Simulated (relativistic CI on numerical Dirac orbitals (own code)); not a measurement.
**Ions with 72 electrons, Hf I to Pa XX**

Method of calculation: Dirac-Coulomb-Breit CI, separate exchange-only KLI orbitals for each configuration, model QED (radiative potential, 1s self-energy scaled to tabulated hydrogen-like ionisation energies), unscaled Slater integrals (own radial code, finite nucleus).

Configuration list (outside the closed core [Kr] 4d10 4f14): 5s²5p⁶5d⁴, 5s²5p⁶5d²6s², 5s²5p⁶5d³6s, 5s²5p⁶5d³5f, 5s²5p⁵5d⁵, 5s5p⁶5d⁵, 5s²5p⁶5d³6d. Levels of other configurations are missing.

Energies above each ion's lowest level, in cm⁻¹. Levels are followed by their leading LS label, which can pass from one level to another where the coupling changes.

| Ion | 5s²5p⁶5d⁴ ⁵D0 | 5s²5p⁶5d⁴ ⁵D1 | 5s²5p⁶5d⁴ ⁵D2 | 5s²5p⁶5d⁴ ⁵D3 | 5s²5p⁶5d⁴ ³P1 |
| --- | --- | --- | --- | --- | --- |
| Hf I |  |  |  |  |  |
| Ta II | 13328.8 | 13718.9 | 14384.7 | 15358.6 |  |
| Os V | 0.0 | 3248.7 | 6543.7 | 9444.7 | 25049.1 |
| Ir VI | 0.0 | 4638.4 | 8937.2 | 12475.4 | 30310.7 |
| Pt VII | 0.0 | 6338.5 | 11752.4 | 15916.2 | 35758.2 |
| Au VIII | 0.0 | 8348.1 | 14975.6 | 19738.7 | 41567.6 |
| Hg IX | 0.0 | 10665.4 | 18591.4 | 23912.9 | 47824.6 |
| Tl X | 0.0 | 13289.3 | 22583.9 | 28409.2 | 54578.5 |
| Pb XI | 0.0 | 16220.3 | 26937.0 | 33200.9 | 61863.1 |
| Bi XII | 54163.2 | 19460.2 | 31636.4 | 38267.5 | 69704.8 |
| At XIV | ? | ? | ? | ? | ? |
| Rn XV | 78168.6 | 31081.4 | 47703.6 | 55022.9 | 96801.7 |
| Fr XVI | 87490.9 | 35612.2 | 53695.6 | 61131.3 | 107098.5 |
| Ra XVII | 97506.0 | 40486.3 | 60004.9 | 67517.6 | 118065.8 |
| Ac XVIII | 108234.7 | 45713.8 | 66635.7 | 74196.3 | 129726.7 |
| Th XIX | 119700.6 | 51306.3 | 73596.3 | 81184.4 | 142107.2 |
| Pa XX | 131925.6 | 57274.7 | 80895.8 | 88498.3 | 155230.5 |

(1) Fill in the row of At XIV.

In the calculation the lowest level changes from 5s²5p⁶5d²6s² ³F2 to 5s²5p⁶5d³6s ⁵F1 at Ta II; from 5s²5p⁶5d³6s ⁵F1 to 5s²5p⁶5d⁴ ⁵D0 at Os V.

Between Z = 88 and 91 the energy of 5s²5p⁶5d⁴ ⁵D0 follows a local power law Z^9.0. For orientation: electrostatic splittings inside a shell grow about linearly with the screened charge, excitations that change n as its square, and fine structure as its fourth power; written in Z itself the exponents are larger, since the screened charge grows faster in proportion.

The members near neutrality are the least accurate: they can be off by several eV, miss lower levels of configurations outside the list, or start from a wrong lowest level.

## Answers

(1) 5s²5p⁶5d⁴ ⁵D0 69518.6, 5s²5p⁶5d⁴ ⁵D1 26884.3, 5s²5p⁶5d⁴ ⁵D2 42027.2, 5s²5p⁶5d⁴ ⁵D3 49180.1, 5s²5p⁶5d⁴ ³P1 87151.7 (cm⁻¹).

Timing: 17 timed runs behind this took 1.1 to 1.4 s of wall time each (median 1.1 s), on one thread (processor not recorded).
